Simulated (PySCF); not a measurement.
Compound: C5H7FO2S.
Bonds: O1–S2 (double), S2–O3 (double), S2–C4, C4–C5, C5–C6 (double), C6–C7, C7–F8, C6–C9, S2–C9. Hydrogens: H10, H11 on C4; H12 on C5; H13, H14 on C7; H15, H16 on C9.

Definitions: NICS(0) = −σiso at the ring centroid; NICS(1) = −σiso and NICS(1)zz = −σzz at ±1 Å along the ring normal z. Level: GIAO PBE0/pcSseg-1 (PySCF, non-relativistic, gas phase) on the GFN2-xTB geometry, one conformer.

Ring bond lengths (Å), with Mayer bond orders in brackets: S2–C4 1.834 (0.85), C4–C5 1.479 (1.02), C5–C6 1.331 (1.83), C6–C9 1.486 (1.01), C9–S2 1.840 (0.83).

Task: Give the NICS values of each ring in ppm.

Result: 
| ring | type | NICS(0) | NICS(1), two faces | NICS(1)zz, two faces | rms pucker (Å) | centre to ring atoms, mean (Å) |
| --- | --- | --- | --- | --- | --- | --- |
| S2–C4–C5–C6–C9 | 5-membered ring with S; formal bonds 1 double, 4 single | -3.5 | -1.5 / -4.6 | -1.1 / -4.4 | 0.16 | 1.34 |

Task: What can be read from them?

Result: 
- S2–C4–C5–C6–C9: mean NICS(1)zz -2.8 ppm, near zero. S2, C4, C9 have four or more neighbours, so the value isn't read as a sign of a π ring current. The two faces differ by 3.3 ppm, so no symmetry operation interchanges them.

Task: What is the mean of the two in-plane components of NICS at the first NICS(1) probe listed for ring S2–C4–C5–C6–C9, 1 Å off the ring?

Result: The isotropic value is a third of the trace: (3 × -1.5 − (-1.1))/2 = -1.7 ppm.

Task: How shielded are the nuclei of the rings and their hydrogens (means over atoms taken as equivalent)?

Result: 
| atoms | environment | σ isotropic (ppm) |
| --- | --- | --- |
| S2 | sulfonyl sulfur | 152.0 |
| C4 | sp3 carbon bound to sulfur | 124.6 |
| C5 | alkene CH carbon | 61.9 |
| C6 | fully substituted alkene carbon | 43.6 |
| C9 | sp3 carbon bound to sulfur | 127.5 |
| H10 (×2) | methylene hydrogen | 28.00 |
| H12 | vinylic hydrogen | 25.32 |
| H15 (×2) | methylene hydrogen | 28.51 |

Time and hardware: the PBE0/pcSseg-1 NMR shielding run behind this (16 atoms in its input) took 62 s of wall time on one thread of Arm Neoverse N1, with a peak memory of 0.86 GiB. The host was shared with other jobs, which can slow a run.
